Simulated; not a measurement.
`C=C[CH2][Al]([Cl])[Cl]`. Charge 0, multiplicity 1.

Z-matrix (Å, degrees):
```
C
C 1 1.486
Al 1 2.302 2 57.1
C 1 1.346 2 125.1 3 67.0
H 1 1.088 2 116.4 3 -101.9
H 2 1.090 1 113.9 3 -109.2
H 2 1.085 1 114.2 3 120.3
Cl 3 2.094 1 122.2 2 100.1
Cl 3 2.092 1 107.2 2 -118.9
H 4 1.082 1 121.0 2 -171.9
H 4 1.086 1 121.8 2 11.3
```

Task: What are the harmonic wavenumbers in cm⁻¹ at PBE0-D4/def2-TZVP (finite differences of forces, unscaled)? (Best estimate.)

Result: the program gave: 61, 97, 136, 147, 171, 251, 395, 436, 574, 638, 682, 745, 922, 945, 976, 1001, 1056, 1198, 1322, 1429, 1455, 1647, 3110, 3152, 3155, 3203, 3254.

Task: Is this a minimum?

Result: Yes, all 27 modes are real.

Task: Give the ideal-gas thermochemistry at 298.15 K and 1 bar (rigid rotor, harmonic oscillator; point group C1, symmetry number 1).

Result: Zero-point energy 192.4 kJ/mol; H(298) − E = 216.3 kJ/mol; entropy 382.1 J/(mol·K), of which translation 170.4, rotation 121.4, vibration 90.3; G(298) − E = 102.3 kJ/mol. Modes under 100 cm⁻¹ are hindered rotations or soft bends, so the harmonic entropy is rough.

Task: Rotational constants (cm⁻¹)?

Result: 0.05872, 0.05638, 0.03488.

Wall-clock times of runs on this molecule (11 atoms): PBE0-D4/def2-TZVP relaxation, 80 s; PBE0-D4/def2-TZVP vibrational analysis, 5 min. They ran on 4 threads of Arm Neoverse V1. The hosts were shared, and the program was a development build.
